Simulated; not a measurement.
Reactions of C2H8OSi2 (`CC[Si]O[SiH3]`).

Gas-phase electronic energies from the program, PBE0-D4/def2-TZVP geometries. CBS: MP2 limit from def2 TZ/QZ plus the TZ coupled-cluster correction, frozen cores. This one scheme is used for every species. DFT in def2-TZVPP. B3LYP here is the variant with VWN-RPA as its local correlation; programs differ in this. Elements past krypton have def2 core potentials. For In outer-core shells are correlated without core-valence functions, which leaves a few kJ/mol of doubt a bond. One conformer a species, not always the lowest.

```csv
reaction,CCSD/CBS(def2) (kJ/mol),PBE-D4 (kJ/mol),PBE0-D4 (kJ/mol),B3LYP-D4 (kJ/mol),CCSD(T)/CBS(def2) (kJ/mol)
`CC[Si]O[SiH3]` + `NB(F)F` → `CC[Si]N` + `FB(F)O[SiH3]`,11,10,10,15,10
`CC[Si]O[SiH3]` + `CSS` → `CCSSC` + `[SiH]O[SiH3]`,30,28,30,29,28
`CC[Si]O[SiH3]` + `C[O][Al]([OH])[Cl]` → `CC[Si]Cl` + `C[O][Al]([OH])[O][SiH3]`,12,10,11,12,12
`CC[Si]O[SiH3]` → `CC1(O)[SiH2][SiH2]1`,291,236,247,286,281
`CC[Si]O[SiH3]` + `C=CNC` → `C=CN(C)[SiH3]` + `CC[Si]O`,41,32,36,44,37
`CC[Si]O[SiH3]` + `[OH][In]([OH])[O][SiH3]` → `[SiH3]O[Si]O[SiH3]` + `C[CH2][In]([OH])[OH]`,-126,-125,-126,-131,-124
`CC[Si]O[SiH3]` + `COB(F)F` → `CC[Si]OC` + `FB(F)O[SiH3]`,12,10,12,12,11
`CC[Si]O[SiH3]` + `CNBS` → `[SiH3]O[Si]S` + `CCBNC`,-51,-54,-53,-53,-52
`CC[Si]O[SiH3]` + H₂O → `CC[Si]O` + `O[SiH3]`,12,4,8,12,12
`CC[Si]O[SiH3]` + `CO[Si](O)(O)O` → `CC[Si]O` + `CO[Si](O)(O)O[SiH3]`,-18,-18,-19,-18,-18
```

Largest T1 diagnostic: 0.016, for `[OH][In]([OH])[O][SiH3]`.

Wall times of runs on species here (3 to 15 atoms): PBE-D4/def2-TZVPP single point (26 runs), 0.25 to 3.9 s each on 2 to 4 threads, plus one NVIDIA H100 GPU for 2 of the runs; PBE0-D4/def2-TZVP vibrational analysis (24 runs), 0.8 s to 4.2 min each on 2 to 4 threads, plus one NVIDIA H100 GPU for one of the runs. They ran on various AMD EPYC, Arm Neoverse and Intel Xeon processors (where recorded). Some hosts and some GPUs were shared with other jobs. The program was a development build.
